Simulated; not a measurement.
`O[SiH](F)[SiH2]F` + `[CH3][Sn]([CH3])([CH3])[Cl]` → `C[SiH2][SiH](O)F` + `[CH3][Sn]([CH3])([F])[Cl]`  (redistribution)

Calculated with an electronic-structure code (gas phase, PBE0-D4/def2-TZVP geometries, no zero-point term in ΔE). CBS: MP2 limit from def2 TZ/QZ plus the TZ coupled-cluster correction, frozen cores. DFT in def2-TZVPP. B3LYP here is the variant with VWN-RPA as its local correlation; programs differ in this. def2 core potentials past Kr. For Sn outer-core shells are correlated without core-valence functions, which leaves a few kJ/mol of doubt a bond. One conformer a species, not always the lowest.

```json
{"level": "PBE-D4", "ΔE (kcal/mol)": "5.9"}
{"level": "B3LYP-D4", "ΔE (kcal/mol)": "7.9"}
{"level": "r2SCAN", "ΔE (kcal/mol)": "6.8"}
{"level": "CCSD/def2-TZVPP", "ΔE (kcal/mol)": "10.4"}
```

Task: What does CCSD(T)/CBS give? (An estimate is asked.)

Result: The calculation gave: +9.6 kcal/mol. The listed levels differ from it by -3.7, -1.7, -2.8, 0.8 kcal/mol.

Largest T1 diagnostic among the species: 0.012.

From PBE to PBE0 (25 % exact exchange), in def2-TZVPP and without D4, ΔE moves by +1.4 kcal/mol.

CCSD(T)/CBS has its own doubt, a few kJ/mol and more with outer-core shells, so smaller differences from it don't rank the levels.

Wall times of runs on species here: PBE0-D4/def2-TZVP vibrational analysis (3 runs), 76 s to 4.6 min each. They ran on 2 to 4 threads of various AMD EPYC and Arm Neoverse processors, plus one NVIDIA H100 GPU for one of the runs. Shared hosts and GPUs; development build.
